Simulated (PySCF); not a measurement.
Structure problem from calculated spectra and properties.

Formula: C6H21GaN2.

| Property | Result |
| --- | --- |
| 13C NMR | chemical shifts (computed TMS as zero) by class: 47.1 (6 C) ppm [GIAO B3LYP/pcSseg-1 (pcSseg-2 on Ga)] |
| Polarisability | 133.5 au [B3LYP/def2-SVPD] |
| NMR, other nuclei | isotropic shieldings of nuclei other than C and H, by class: 214 (2 N), 1500 (1 Ga) ppm [GIAO B3LYP/pcSseg-1 (pcSseg-2 on Ga)] |
| 1H NMR | chemical shifts (computed TMS as zero) by class: 3.84 (3 H), 2.11 (18 H) ppm [GIAO B3LYP/pcSseg-1 (pcSseg-2 on Ga)] |
| Rotational structure | rotational constants A, B, C: 2.381, 0.523, 0.523 GHz [PBE0-D3(BJ)/def2-SVP] |
| Dipole | 0.02 D [B3LYP/def2-SVPD] |
| XPS | C1s 291.2 (×6), N1s 405.1 (×2) eV [ΔSCF SCAN, pcX-2 on the ionised atom, pcseg-1 elsewhere, spin-free X2C] |
| UV, first state | lowest singlet excitation: 5.77 eV (215 nm, f = 0.000) [TDDFT B3LYP/def2-SVPD] |

Gas-phase values; electronic properties from PySCF, density fitting. Levels stand in brackets. Isolated species at its PBE0-D3(BJ)/def2-SVP geometry, gas phase. Relativistic effects, spin–orbit coupling among them, are left out (core-ionisation runs apart) although an element past zinc is present. Each NMR value is the plain mean over a class of atoms that symmetry, rotation or inversion makes alike.

**Question.** What is the compound? Reason from the data.

**Answer.** 6 carbons fall into 1 class: carbon bonded to N and 3 H (47.1 ppm, 6 C). Hydrogen classes from least to most shielded: 3 H on a gallium bonded to 2 N and 3 H (3.84 ppm), 18 H on 6 like atoms (carbon bonded to N and 3 H) (2.11 ppm, a mean of values up to 1.0 ppm apart in this geometry). The other shieldings belong to: 214 ppm, nitrogen bonded to 3 C and Ga; 1500 ppm, gallium bonded to 2 N and 3 H. The core levels belong to: C1s 291.2 eV, carbon bonded to N and 3 H; N1s 405.1 eV, nitrogen bonded to 3 C and Ga. No core level of Ga was computed. By its constants the optimised geometry is a nearly prolate symmetric top. Structure: `[H][Ga]([H])([H])(<-[N](C)(C)C)<-[N](C)(C)C` (Ga(NMe3)2H3). The assignments are read from this structure; whether some other isomer fits the data as well wasn't checked. NMR values of atoms bound to Ga lack the spin–orbit term that these neighbours bring.

Timing: 4 timed runs behind this (inputs of 30 atoms) took 34 s to 2.4 min of wall time each, on 2 threads of Intel Xeon 6975P-C. For example: B3LYP/pcSseg-1 Ga:pcSseg-2 NMR shielding, 48 s; TDDFT B3LYP/def2-SVPD, 1.7 min; PBE0-D3(BJ)/def2-SVP geometry optimisation, 2.4 min. This isn't a like-for-like benchmark. The hosts were shared with other jobs, which can slow a run.
